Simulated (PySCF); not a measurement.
Cartesian coordinates (Å):
```xyz
6

C      0.3787    -0.6354    -0.4786
N      1.4010    -0.2237    -0.2345
H     -1.7626     1.0950     0.4204
H     -0.5964    -1.0384    -0.7187
H     -1.7380     0.6520     1.0238
H      2.3173     0.1506    -0.0123
```
Charge +1, spin multiplicity 1.

Q: Predict the HOMO–LUMO gap, LUMO, total energy and HOMO from PBE0-D3(BJ)/def2-TZVP (PySCF 2.14.0).

A: 
| Item | Result |
|---|---|
| HOMO–LUMO gap | 8.48 eV |
| LUMO | -7.99 eV |
| total energy | -2579.62 eV |
| HOMO | -16.46 eV |
